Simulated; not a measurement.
`C[Si@H](O)[Si@H](O)F` + `O[Si](O)(O)O[SiH2]F` → `O[SiH](F)O[SiH2]F` + `C[SiH](O)[Si](O)(O)O`  (redistribution)

Computed with an electronic-structure code on PBE0-D4/def2-TZVP structures; ΔE is electronic, products minus reactants. CCSD(T)/CBS is the MP2 limit (def2-TZVPP, def2-QZVPP) plus CCSD(T) − MP2 in def2-TZVPP, frozen cores. DFT in def2-TZVPP. B3LYP here is the variant with VWN-RPA as its local correlation; programs differ in this. Each species was taken in one conformer, which may not be the lowest.

```tsv
species	B3LYP-D4 energy (Eh)
`C[Si@H](O)[Si@H](O)F`	-871.98636
`O[Si](O)(O)O[SiH2]F`	-983.33962
`O[SiH](F)O[SiH2]F`	-932.05735
`C[SiH](O)[Si](O)(O)O`	-923.26947
```

Question: Work out ΔE.

Answer: ΔE = (-932.05735) + (-923.26947) − (-871.98636) − (-983.33962) = -0.00084 Eh = -2.2 kJ/mol. CCSD(T)/CBS gives -2.5 kJ/mol.

Largest T1 diagnostic among the species: 0.012.

In def2-TZVPP, CCSD(T) changes the Hartree–Fock value by −4.8 kJ/mol (the triples alone add −1.1 kJ/mol) and MP2 changes it by −6.7 kJ/mol.

Wall-clock times of runs on species here: PBE0-D4/def2-TZVP vibrational analysis (2 runs), 2.1 to 2.7 min each. They ran on 2 to 4 threads of AMD EPYC 7B13 (where recorded), plus one NVIDIA H100 GPU for one of the runs. Some shared hosts and GPUs; development build.
